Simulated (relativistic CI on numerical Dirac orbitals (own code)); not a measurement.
## Inner-shell lines of Re XLIII

Calculated at this level of theory: Dirac-Coulomb-Breit CI, orbitals from a KLI potential per configuration, model QED (radiative potential, 1s self-energy scaled to tabulated hydrogen-like ionisation energies), unscaled Slater integrals (own radial code, finite nucleus).

Configurations in the expansion (outside the closed core 1s2 2p6 3s2 3p6 3d10): 2s2 4s2 4p3, 2s 4s2 4p4, 2s 4s2 4p3 5p, 2s2 4s 4p4, 2s 4s 4p5, 2s 4s 4p4 5p. Levels of other configurations are missing.

The table holds the strongest lines. The upper levels have an inner-shell vacancy. Auger decay, open to those above the ionisation limit, is not computed, and radiative decays to configurations outside the model are missing too. Absolute energies can be off by a few tenths of a per cent, so close lines can change order. LS names give the leading component, which can be well under half, for lower levels too. Brackets number the levels in order of energy.

| λ (Å) | Upper | Lower | A (s⁻¹) | gA (s⁻¹) |
| --- | --- | --- | --- | --- |
| 1.0034 | 2s 4s2 4p4 4P_3/2 [17] | 2s2 4s2 4p3 2P°_3/2 [6] | 5.46e+13 | 2.18e+14 |
| 1.00328 | 2s 4s2 4p4 2P_1/2 [18] | 2s2 4s2 4p3 2P°_3/2 [6] | 1.16e+14 | 2.33e+14 |
| 1.00327 | 2s 4s2 4p4 4P_5/2 [14] | 2s2 4s2 4p3 2D°_5/2 [3] | 6.93e+13 | 4.16e+14 |
| 1.00311 | 2s 4s2 4p4 2P_3/2 [15] | 2s2 4s2 4p3 2D°_5/2 [3] | 1.38e+14 | 5.50e+14 |
| 1.00302 | 2s 4s2 4p4 2S_1/2 [16] | 2s2 4s2 4p3 2P°_1/2 [4] | 1.61e+14 | 3.22e+14 |
| 1.00299 | 2s 4s2 4p4 2D_5/2 [19] | 2s2 4s2 4p3 2P°_3/2 [6] | 1.06e+14 | 6.36e+14 |
| 1.00289 | 2s 4s2 4p4 2D_3/2 [20] | 2s2 4s2 4p3 2P°_3/2 [6] | 5.17e+13 | 2.07e+14 |
| 1.00277 | 2s 4s2 4p4 4P_5/2 [14] | 2s2 4s2 4p3 4S°_3/2 [2] | 8.34e+13 | 5.00e+14 |
| 0.995056 | 2s 4s2 4p4 2D_3/2 [20] | 2s2 4s2 4p3 2P°_1/2 [4] | 7.52e+13 | 3.01e+14 |
| 0.995054 | 2s 4s2 4p4 4P_5/2 [14] | 2s2 4s2 4p3 2P°_3/2 [1] | 4.39e+13 | 2.64e+14 |
| 0.994896 | 2s 4s2 4p4 2P_3/2 [15] | 2s2 4s2 4p3 2P°_3/2 [1] | 2.26e+14 | 9.04e+14 |
| 0.994551 | 2s 4s2 4p4 2D_5/2 [19] | 2s2 4s2 4p3 2D°_5/2 [3] | 1.16e+14 | 6.96e+14 |
| 0.994474 | 2s 4s2 4p4 4P_3/2 [17] | 2s2 4s2 4p3 4S°_3/2 [2] | 9.27e+13 | 3.71e+14 |
| 0.994454 | 2s 4s2 4p4 2D_3/2 [20] | 2s2 4s2 4p3 2D°_5/2 [3] | 1.48e+14 | 5.93e+14 |
| 0.994365 | 2s 4s 4p5 4P°_5/2 [21] | 2s2 4s 4p4 4P_5/2 [5] | 1.25e+14 | 7.49e+14 |
| 0.994349 | 2s 4s2 4p4 2P_1/2 [18] | 2s2 4s2 4p3 4S°_3/2 [2] | 1.86e+14 | 3.72e+14 |
| 0.994333 | 2s 4s2 4p4 4P_1/2 [23] | 2s2 4s2 4p3 2P°_3/2 [6] | 2.38e+14 | 4.75e+14 |
| 0.994207 | 2s 4s2 4p4 2S_1/2 [16] | 2s2 4s2 4p3 2P°_3/2 [1] | 1.17e+14 | 2.35e+14 |
| 0.99392 | 2s 4s 4p5 2P°_3/2 [22] | 2s2 4s 4p4 4P_5/2 [5] | 1.44e+14 | 5.74e+14 |
| 0.934559 | 2s 4s 4p4 5p 4D°_7/2 [71] | 2s2 4s 4p4 4P_5/2 [5] | 4.13e+13 | 3.30e+14 |
| 0.934445 | 2s 4s2 4p3 5p 2D_5/2 [30] | 2s2 4s2 4p3 2P°_3/2 [1] | 4.27e+13 | 2.56e+14 |
| 0.934247 | 2s 4s2 4p3 5p 2F_7/2 [44] | 2s2 4s2 4p3 2D°_5/2 [3] | 4.34e+13 | 3.47e+14 |
| 0.93416 | 2s 4s2 4p3 5p 4P_5/2 [42] | 2s2 4s2 4p3 4S°_3/2 [2] | 3.56e+13 | 2.14e+14 |
| 0.933768 | 2s 4s2 4p3 5p 2D_5/2 [77] | 2s2 4s2 4p3 2P°_3/2 [6] | 4.53e+13 | 2.72e+14 |
| 0.931361 | 2s 4s 4p4 5p 4D°_7/2 [86] | 2s2 4s 4p4 4P_5/2 [5] | 2.31e+13 | 1.84e+14 |
| 0.931057 | 2s 4s2 4p3 5p 2D_5/2 [36] | 2s2 4s2 4p3 2P°_3/2 [1] | 6.48e+13 | 3.89e+14 |
| 0.931013 | 2s 4s 4p4 5p 4P°_5/2 [88] | 2s2 4s 4p4 4P_5/2 [5] | 6.29e+13 | 3.77e+14 |
| 0.930942 | 2s 4s 4p4 5p 4D°_7/2 [89] | 2s2 4s 4p4 4P_5/2 [5] | 4.50e+13 | 3.60e+14 |
| 0.930875 | 2s 4s2 4p3 5p 2D_5/2 [60] | 2s2 4s2 4p3 2D°_5/2 [3] | 4.84e+13 | 2.90e+14 |
| 0.930857 | 2s 4s2 4p3 5p 4P_5/2 [54] | 2s2 4s2 4p3 4S°_3/2 [2] | 4.65e+13 | 2.79e+14 |
| 0.930855 | 2s 4s2 4p3 5p 4P_3/2 [55] | 2s2 4s2 4p3 4S°_3/2 [2] | 5.12e+13 | 2.05e+14 |
| 0.930838 | 2s 4s2 4p3 5p 2F_7/2 [61] | 2s2 4s2 4p3 2D°_5/2 [3] | 5.25e+13 | 4.20e+14 |
| 0.930753 | 2s 4s2 4p3 5p 2D_3/2 [69] | 2s2 4s2 4p3 2P°_1/2 [4] | 6.08e+13 | 2.43e+14 |
| 0.930681 | 2s 4s2 4p3 5p 2D_5/2 [96] | 2s2 4s2 4p3 2P°_3/2 [6] | 6.43e+13 | 3.86e+14 |
| 0.930454 | 2s 4s2 4p3 5p 2P_3/2 [99] | 2s2 4s2 4p3 2P°_3/2 [6] | 4.71e+13 | 1.88e+14 |

The run behind this needed 0.45 s (wall time) on one thread (processor not recorded).
